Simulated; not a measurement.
Consider the formal exchange of groups at the Si–C bond: `C/C=C/[SiH2][SiH3]` + `C=COBC` → `CBO[SiH2][SiH3]` + `C=C/C=C/C`.

Program: an electronic-structure code. Geometries: PBE0-D4/def2-TZVP. ΔE: electronic, gas phase. CCSD(T)/CBS adds triple-zeta CCSD(T) − MP2 to the extrapolated MP2 energy (def2 sets, frozen cores). Double bonds are as drawn, so ΔE can hold a change between cis and trans. DFT in def2-TZVPP. B3LYP here is the variant with VWN-RPA as its local correlation; programs differ in this. One conformer a species, not always the lowest.

```
             level  ΔE (kcal/mol)  difference from CCSD(T)/CBS
            PBE-D4          -30.4                          3.2
          B3LYP-D4          -33.4                          0.2
           ωB97M-V          -32.0                          1.6
            B2PLYP          -33.9                         -0.3
               PBE          -30.4                          3.2
     HF/def2-TZVPP          -36.0                         -2.4
SCS-MP2/def2-TZVPP          -34.5                         -0.9
   CCSD/def2-TZVPP          -33.5                          0.1
SCS-MP2/def2-QZVPP          -34.9                         -1.3
    CCSD/CBS(def2)          -34.0                         -0.4
       CCSD(T)/CBS          -33.6                            0
```

Largest T1 diagnostic among the species: 0.013.

From PBE to PBE0 (25 % exact exchange), in def2-TZVPP and without D4, ΔE moves by −1.2 kcal/mol. In def2-TZVPP, CCSD(T) changes the Hartree–Fock value by +3.0 kcal/mol (the triples alone add +0.5 kcal/mol) and MP2 changes it by +1.5 kcal/mol.

CCSD(T)/CBS has its own doubt, a few kJ/mol and more with outer-core shells, so smaller differences from it don't rank the levels.

Wall-clock times of runs on species here (12 to 15 atoms): PBE-D4/def2-TZVPP single point (4 runs), 2.3 to 4.1 s each; B3LYP-D4/def2-TZVPP single point (4 runs), 3.7 to 8.5 s each; B97M-V/def2-TZVPP single point (2 runs), 8.5 to 14 s each; MP2/def2-QZVPP single point (4 runs), 22 to 51 s each; PBE0-D4/def2-TZVP relaxation (4 runs), 23 s to 3.9 min each; CCSD(T)/def2-TZVPP single point (4 runs), 2.3 to 22 min each. They ran on 4 threads of Arm Neoverse V1 (where recorded). Some hosts were shared, and the program was a development build.
